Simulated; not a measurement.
Reactions of BF₂H₃OSi, SMILES `B[Si](O)(F)F`.

Computed with an electronic-structure code on PBE0-D4/def2-TZVP structures; ΔE is electronic, products minus reactants. CBS: MP2 limit from def2 TZ/QZ plus the TZ coupled-cluster correction, frozen cores. This one scheme is used for every species. def2 core potentials past Kr. For Sb outer-core shells are correlated without core-valence functions, which leaves a few kJ/mol of doubt a bond. One conformer a species, not always the lowest. Close contacts that the SMILES don't draw, and that count in the energies: H···B 1.38 Å in `B[SiH2][SbH][CH3]`.

**Question.** Order these by ΔE at CCSD(T)/CBS, lowest first. (Best estimate.)
A. `B[Si](O)(F)F` + `[CH3][SbH][SiH3]` → `B[SiH2][SbH][CH3]` + `O[SiH](F)F`
B. `B[Si](O)(F)F` + SiH₄ → `B[Si](F)(F)[SiH3]` + H₂O
C. `B[Si](O)(F)F` + H₂ → `B[SiH](O)F` + H–F
D. `B[Si](O)(F)F` + `N[SiH](O)F` → `O[SiH](F)N[Si](O)(F)F` + BH₃
E. `B[Si](O)(F)F` + H₂O → `O[Si](O)(F)F` + BH₃
F. `B[Si](O)(F)F` + `CN[SiH2][SiH3]` → `BN(C)[SiH2][SiH3]` + `O[SiH](F)F`
G. `B[Si](O)(F)F` → `F[Si]F` + `BO`
H. `B[Si](O)(F)F` + `C=C=O` → `BC=C=O` + `O[SiH](F)F`

**Answer.** F (-183.2 kJ/mol), E (-133.2 kJ/mol), H (-116.0 kJ/mol), D (-103.9 kJ/mol), A (-54.8 kJ/mol), G (+95.5 kJ/mol), B (+135.4 kJ/mol), C (+146.0 kJ/mol).

Largest T1 diagnostic: 0.017, for `BC=C=O`.

Wall-clock times of runs on species here (2 to 15 atoms): PBE0-D4/def2-TZVP relaxation (20 runs), 0.15 to 45 s each on 2 to 4 threads, plus one NVIDIA H100 GPU for one of the runs; PBE0-D4/def2-TZVP vibrational analysis (19 runs), 0.15 s to 4.5 min each on 2 to 4 threads. They ran on various AMD EPYC and Arm Neoverse processors (where recorded). Some hosts and some GPUs were shared with other jobs. The program was a development build.
